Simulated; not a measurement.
Ligand exchange: GeH4 + C2H3F2I → GeH3I + C2H4F2

Species: GeH4 (germane) `[GeH4]`, singlet; C2H3F2I `FCC(F)I`, singlet; GeH3I `[GeH3][I]`, singlet; C2H4F2 `FCCF`, singlet. The partners trade H for I: Ge–H and C–I bonds give way to Ge–I and C–H.

Shapes, held fixed at every level: PBE0-D4/def2-TZVP. Flexible molecules stand in one conformer, not always the lowest. Programs: an electronic-structure code. The zero-point and thermal change to 298 K, harmonic and unscaled (PBE0-D4/def2-TZVP), is +10.3 kJ/mol.

```json
{"level": "HF/def2-TZVPP", "kind": "Hartree–Fock", "ΔH(298 K) (kJ/mol)": "-145.8", "less CCSD(T)/def2-TZVPP": "-32.2", "core time (sum over the molecules)": "–"}
{"level": "BHLYP-D4/def2-TZVPP", "kind": "global hybrid", "ΔH(298 K) (kJ/mol)": "-129.5", "less CCSD(T)/def2-TZVPP": "-15.9", "core time (sum over the molecules)": "22 s"}
{"level": "wB97M-V/def2-TZVPP", "kind": "range-separated hybrid", "ΔH(298 K) (kJ/mol)": "-118.3", "less CCSD(T)/def2-TZVPP": "-4.7", "core time (sum over the molecules)": "65 s"}
{"level": "B2PLYP/def2-TZVPP", "kind": "double hybrid", "ΔH(298 K) (kJ/mol)": "-119.5", "less CCSD(T)/def2-TZVPP": "-5.9", "core time (sum over the molecules)": "35 s"}
{"level": "CCSD(T)/def2-SVP", "kind": "coupled cluster or CI", "ΔH(298 K) (kJ/mol)": "-120.2", "less CCSD(T)/def2-TZVPP": "-6.6", "core time (sum over the molecules)": "35 s"}
{"level": "CCSD/def2-TZVPP", "kind": "coupled cluster or CI", "ΔH(298 K) (kJ/mol)": "-119.4", "less CCSD(T)/def2-TZVPP": "-5.8", "core time (sum over the molecules)": "–"}
{"level": "CCSD(T)/def2-TZVPP", "kind": "coupled cluster or CI", "ΔH(298 K) (kJ/mol)": "-113.6", "less CCSD(T)/def2-TZVPP": "0.0", "core time (sum over the molecules)": "10 min"}
```

The highest level, CCSD(T)/def2-TZVPP, gives ΔH(298 K) = -113.6 kJ/mol; the levels span -145.8 to -113.6. The column of differences is taken from that level and isn't an error. No measured value is set beside it here. For atoms past krypton def2 sets carry core potentials with scalar relativity. Relativity is left out for Ge. Outer-core shells of Ge, I are correlated in most correlated rows, in sets that cover them unevenly. CCSD(T)/def2-TZVPP lies outside the range of all other levels here, so it shouldn't be taken on trust. Core time is wall time times threads, on shared x86 and Arm servers, and rough.

Time and hardware: 24 timed runs behind this (inputs of 5 to 8 atoms) took 0.55 s to 2.1 min of wall time each (median 3.1 s), on 2 to 4 threads of various AMD EPYC, Arm Neoverse and Intel Xeon processors (where recorded). Of these: BHLYP-D4/def2-TZVPP single point (4 runs), 0.75 to 2.6 s each; CCSD(T)/def2-SVP single point (4 runs), 0.55 to 5.5 s each; wB97M-V/def2-TZVPP single point (4 runs), 2.8 to 7 s each; CCSD(T)/def2-TZVPP single point (4 runs), 2.8 s to 2.1 min each; PBE0-D4/def2-TZVP vibrational analysis (4 runs), 13 to 88 s each. This isn't a like-for-like benchmark. Some hosts were shared with other jobs. The program was a development build.
